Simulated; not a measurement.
Spin states of [H9Si4]+, started from a rough xTB geometry. Each multiplicity (1, 3) was relaxed separately from this start (or a copy with other small noise):

```xyz
13

Si     2.9692     1.2268     0.3984
Si     0.7347     0.9379    -0.4009
Si    -0.4645    -1.0560     0.1911
Si    -2.7519    -0.9466    -0.1795
H      3.8767     0.1205     0.6377
H      3.7551     2.3801     0.7969
H      0.1569     2.1667     0.1020
H      1.0104     1.1776    -1.7885
H      0.3018    -2.1142    -0.5737
H     -0.0022    -1.2469     1.5797
H     -3.4103    -0.8560     1.1311
H     -2.9942     0.3416    -0.9307
H     -3.1817    -2.1315    -0.9637
```

Charge 1. Energies are electronic, without zero-point terms. Only these multiplicities were tried. The multiplicity alone is fixed; the spatial state is the one that the search reached.

**Question.** Which multiplicity is lowest with PBE0/def2-TZVP (unrestricted), and by how much?

**Answer.** Singlet < triplet. The singlet lies lowest; the triplet follows 50.3 kcal/mol above it.

| state | ΔE (kcal/mol) | <S²> | point group | bonding | Hessian |
|---|---|---|---|---|---|
| singlet | 0.0 | 0.00 | C1 | formed Si–H (bonds: 10 H–Si, 3 Si–Si) | minimum |
| triplet | 50.3 | 2.01 | C1 | same bonds | minimum |

- singlet: Distances (Å): Si1–Si2 2.316, Si1–H5 1.477, Si1–H6 1.478, Si1–H10 1.675, Si2–Si3 2.334, Si2–H7 1.475, Si2–H8 1.475, Si3–Si4 2.362 (the first ones only); angles (°): Si2–Si1–H5 121.2, Si2–Si1–H6 120.1, Si2–Si1–H10 92.6, H5–Si1–H6 116.8, H5–Si1–H10 96.8, H6–Si1–H10 94.6, Si1–Si2–Si3 70.0, Si1–Si2–H7 113.7 (the first ones only).
- triplet: Bonds (Å): Si1–Si2 2.414, Si1–H5 1.483, Si1–H6 1.490, Si2–Si3 2.381, Si2–H7 1.479, Si2–H8 1.481, Si3–Si4 2.417, Si3–H9 1.480 (the first ones only); angles (°): Si2–Si1–H5 107.8, Si2–Si1–H6 103.7, H5–Si1–H6 114.9, Si1–Si2–Si3 85.9, Si1–Si2–H7 113.3, Si1–Si2–H8 116.2, Si3–Si2–H7 110.5, Si3–Si2–H8 113.5 (the first ones only).
